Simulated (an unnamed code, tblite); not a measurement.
Cost and result up the ladder for [Mn(C5H4Me)2]+ (C12H14Mn⁺) (27 atoms). Total charge 1; triplet. Geometry: PBE-D4/def2-SVP.

```xyz
27

Mn    0.000   -0.003   -0.001
C    -2.151   -0.091   -0.498
C    -3.279   -0.597    0.339
C    -1.648    1.255   -0.530
C    -0.581    1.332   -1.494
C    -0.398    0.013   -2.047
C    -1.356   -0.859   -1.416
H    -3.172   -1.673    0.578
H    -4.226   -0.482   -0.233
H    -3.394   -0.023    1.278
H    -2.016    2.085    0.089
H    -0.018    2.235   -1.764
H     0.329   -0.275   -2.818
H    -1.461   -1.937   -1.598
C     2.151    0.094    0.499
C     3.277    0.609   -0.335
C     1.352    0.854    1.420
C     0.398   -0.025    2.047
C     0.586   -1.341    1.488
C     1.654   -1.254    0.525
H     3.404    0.030   -1.270
H     4.222    0.512    0.243
H     3.156    1.681   -0.584
H     1.451    1.932    1.606
H    -0.331    0.257    2.818
H     0.027   -2.247    1.755
H     2.026   -2.080   -0.097
```

The unnamed code on 2 threads of AMD EPYC 7R13 on a shared host and a share (18 GiB) of an NVIDIA H100 80GB HBM3; xTB runs through tblite. Times are rough, summed over both states, and most runs start from the orbitals of an earlier one. RPA@PBE/def2-TZVP serves as the yardstick here, not as an exact answer. The other state is a quintet at its own geometry.

The xTB rows come from tblite. B3LYP takes the VWN-RPA correlation. Correlated methods freeze 17 core orbitals; core or outer-core shells of Mn are correlated, in sets that lack core-valence functions. Single mean-field runs in def2-TZVP are fitted with def2-universal-jkfit.

Run but left out: HF/STO-3G, HF/def2-TZVP, MP2/def2-TZVP (triplet: ⟨S²⟩ 2.40 to 2.64, where a pure state has 2.00).

Correlated methods converge slowly with the basis.

xTB has no spin-polarisation term.

| level | functions | wall time | quintet − triplet (eV) | difference from RPA@PBE/def2-TZVP (eV) | remarks |
| --- | --- | --- | --- | --- | --- |
| GFN2-xTB | 71 | – | 1.38 | 0.88 | – |
| GFN1-xTB | 85 | – | 1.92 | 1.42 | – |
| PBE-D4/def2-TZVP | 501 | 14 s | 1.01 | 0.51 | – |
| B3LYP-D4/def2-TZVP | 501 | 15 s | 0.31 | -0.19 | spin-contaminated (⟨S²⟩ 6.20) (quintet) |
| PBE0-D4/def2-TZVP | 501 | 16 s | 0.22 | -0.28 | spin-contaminated (⟨S²⟩ 6.26) (quintet) |
| LDA (SPW92)/def2-TZVP (with forces) | 501 | 16 s | 1.38 | 0.87 | – |
| r2SCAN-D4/def2-TZVP (with forces) | 501 | 18 s | 0.59 | 0.08 | spin-contaminated (⟨S²⟩ 6.19) (quintet) |
| RPA@PBE/def2-TZVP | 501 | 21 s | 0.50 | 0.00 | – |
| ωB97M-V/def2-TZVP | 501 | 35 s | 0.27 | -0.24 | spin-contaminated (⟨S²⟩ 6.24) (quintet) |
